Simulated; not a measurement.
Breaking the B1–F4 bond in BFH4O (SMILES BF.O) (multiplicity 1 held, fragments rigid). Energies count from the point at 1.376 Å.
Geometry at that point (charge 0, multiplicity 1):
```xyz
7

B     -0.6971     0.2421     0.1535
H     -0.9335     0.3911     1.3210
H     -1.5498    -0.1785    -0.5795
F      0.1568     1.1684    -0.4011
O      0.3463    -1.1962     0.2463
H      1.1241    -0.9713     0.7764
H      0.6629    -1.3976    -0.6458
```

Signs of static correlation in cc-pVTZ, from runs.

```
R (Å)  T1 of restricted CCSD  ⟨S²⟩ of UHF  largest double amplitude of restricted CCSD
-----  ---------------------  -----------  -------------------------------------------
1.101                  0.009        0.000                                        0.025
1.239                  0.010        0.000                                        0.024
1.376                  0.010        0.000                                        0.023
1.514                  0.011        0.000                                        0.021
1.652                  0.012        0.000                                        0.020
1.858                  0.014        0.000                                        0.029
2.065                  0.018        0.000                                        0.060
2.409                  0.026        0.000                                        0.054
2.753                    ___          ___                                        0.119
3.166                  0.058        0.960                                        0.161
3.716                  0.109        0.998                                        0.323
4.405                  0.059        1.007                                        0.050
```

Complete the blanks.


- 2.753, T1 of restricted CCSD: 0.038
- 2.753, ⟨S²⟩ of UHF: 0.836

Doubts at one or more of the structures used: a restricted determinant that unrestricted orbitals would lower (R-CCSD(T)/cc-pVTZ); T1 above 0.05 (R-CCSD(T)/cc-pVTZ, U-CCSD(T)/cc-pVTZ); a spin-contaminated determinant (U-CCSD(T)/cc-pVTZ); the program's own flag: other amplitudes (U-CCSD(T)/cc-pVTZ).
